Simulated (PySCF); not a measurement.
C₂H₈GaN (SMILES [CH3][Ga]([CH3])[NH2]), singlet, at a GFN2-xTB geometry (such geometries of metal compounds can be far from the true shape); WB97X/STO-3G (PySCF).

This input is right and runs as meant.

Input for PySCF:
```python
from pyscf import gto, scf, dft

mol = gto.M(
    atom='''
Ga   -0.00709451    0.00460620   -0.00714112
C    -1.47199618   -1.39543412   -0.17665421
H    -1.03944064   -2.37467805   -0.39585468
H    -2.17872222   -1.14504898   -0.97070797
H    -2.02896157   -1.48152489    0.75972005
C     0.13033080    1.80004736   -0.94945224
H     0.26125667    1.66657442   -2.02620221
H     0.98208639    2.36703510   -0.56726568
H    -0.77564079    2.39282419   -0.80161230
N     1.35270193   -0.41356163    1.13700129
H     2.15140436    0.17015384    1.35088087
H     1.42902616   -1.27087592    1.67004633
''',
    basis='sto-3g',
    verbose=4,
)

mf = dft.RKS(mol)
mf.xc = 'wb97x'
mf.kernel()
mf.analyze()
```

It converges to -2036.40118 Eh.

Edit:
```diff
-H    -1.03944064   -2.37467805   -0.39585468
+H    -1.34222952   -1.68920730   -0.24241435
```

Task: What happens when this is run?

Result: Atom 3 was placed far too close to atom 2. The run ends without an error, but with the wrong result: -2033.40314 Eh against -2036.40118 Eh for the correct input (3.00 Eh). Signs: nuclear repulsion 280.78 Eh in place of 272.24 Eh.

Edit:
```diff
     basis='sto-3g',
+    max_memory=4,
 )
```

Task: Predict the outcome of the edited job.

Result: max_memory was typed in GB, but PySCF reads MB. The program accepts it and gives the same energy as the correct input, -2036.40118 Eh, so here the slip does no harm.

Edit:
```diff
-H     0.26125667    1.66657442   -2.02620221
```

Task: What does the program do after this edit?

Result: The line of atom 7 (H) was lost. The program stops before any SCF cycle: `RuntimeError: Electron number 57 and spin 0 are not consistent`.

Edit:
```diff
     atom='''
-Ga   -0.00709451    0.00460620   -0.00714112
-C    -1.47199618   -1.39543412   -0.17665421
-H    -1.03944064   -2.37467805   -0.39585468
-H    -2.17872222   -1.14504898   -0.97070797
-H    -2.02896157   -1.48152489    0.75972005
-C     0.13033080    1.80004736   -0.94945224
-H     0.26125667    1.66657442   -2.02620221
-H     0.98208639    2.36703510   -0.56726568
-H    -0.77564079    2.39282419   -0.80161230
-N     1.35270193   -0.41356163    1.13700129
-H     2.15140436    0.17015384    1.35088087
-H     1.42902616   -1.27087592    1.67004633
+Ga   -0.01340668    0.00870446   -0.01349476
+C    -2.78166964   -2.63698831   -0.33382808
+H    -1.96425813   -4.48749115   -0.74805693
+H    -4.11718830   -2.16382897   -1.83437221
+H    -3.83418168   -2.79967629    1.43566283
+C     0.24628952    3.40159652   -1.79420470
+H     0.49370355    3.14936922   -3.82896725
+H     1.85587431    4.47304807   -1.07197678
+H    -1.46574866    4.52178238   -1.51482771
+N     2.55623618   -0.78151822    2.14862104
+H     4.06556502    0.32154416    2.55279487
+H     2.70046807   -2.40160743    3.15593018
 ''',
```

Task: What happens when this is run?

Result: Coordinates in bohr were typed where the program reads ångström. The run doesn't converge: `SCF not converged.`.

Edit:
```diff
 mf.xc = 'wb97x'
-mf.kernel()
-mf.analyze()
+mf.kernel
+print('E =', mf.e_tot)
```

Task: What does the program do after this edit?

Result: mf.kernel was named but not called. No SCF is run; the script ends without an error and prints an energy of 0.
